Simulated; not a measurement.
Results at the PBE0-D4/def2-TZVP geometry: HOMO energy (ωB97M-V/def2-TZVPP) -9.55 eV; size of the dipole moment (PBE/def2-TZVPP) 1.92 D; LUMO energy (PBE/def2-TZVPP) -1.21 eV.

Each molecule was computed in one conformer, which needn't be the lowest.

(1) Which molecule gave them?
A. `C=CN([SiH3])C(C)(C)C`
B. `BN([SiH2][SiH3])C(C)(C)C`
C. `BN(B)[SiH2]C`
D. `BN(CC)[SiH2]Cl`

Results:

(1) B. The others give `C=CN([SiH3])C(C)(C)C`: -8.13, 1.73, -0.37; `BN(CC)[SiH2]Cl`: -10.62, 1.75, -1.39; `BN(B)[SiH2]C`: -11.10, 1.50, -2.42.

Wall time of a run on species here: PBE0-D4/def2-TZVP vibrational analysis, 3.5 min. It ran on 4 threads of Arm Neoverse V1. Shared host; development build.
